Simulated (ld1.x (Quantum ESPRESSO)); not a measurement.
**Pseudopotential generation for niobium (Nb): PAW, LDA (PZ), scalar-relativistic.**

ld1.x (Quantum ESPRESSO) 7.5 input, shortened:

```
&input
   title='Nb', zed=41., rel=1, dft='PZ', iswitch=3,
   config='[Kr] 4d4 5s1 5p0'
 /
 &inputp
   pseudotype=3, lpaw=.true., tm=.true., lloc=-2, rcloc=1.75,
   nlcc=.true., new_core_ps=.true.,
   which_augfun='GAUSS', rmatch_augfun=1.40
 /
6
5S  1  0   1.00   0.00  2.15  2.60  0.0
5S  1  0   0.00   0.25  2.15  2.60  0.0
4P  2  1   6.00   0.00  1.80  2.05  0.0
5P  3  1   0.00   0.00  1.80  2.05  0.0
4D  3  2   4.00   0.00  2.05  2.60  0.0
4D  3  2   0.00   0.35  2.05  2.60  0.0
 &test
   configts(1)='4p6 4d4 5s1 5p0'
 /
```

All-electron outer shells of the reference configuration (LDA (PZ), scalar-relativistic, ld1.x):

```tsv
shell	level (eV)	outermost node (bohr)	outermost maximum (bohr)
3d	-196.60	–	0.33
4s	-58.46	0.53	1.02
4p	-34.61	0.54	1.12
5s	-4.20	1.40	3.04
4d	-3.21	0.55	1.51
5p	-1.22	1.62	4.21
```

Task: Is a potential produced?

Result: No. ld1.x (Quantum ESPRESSO) 7.5 stopped with "run_pseudo: Errors in PS-KS equation": the pseudo-atom solver did not find the valence states with the expected number of nodes, which is the usual sign of a ghost state. Before that it printed "Warning: n=1, l=0 expected 0 nodes, found 1".

Cost: the calculation behind this lasted 0.85 s of wall time on one thread (processor not recorded).
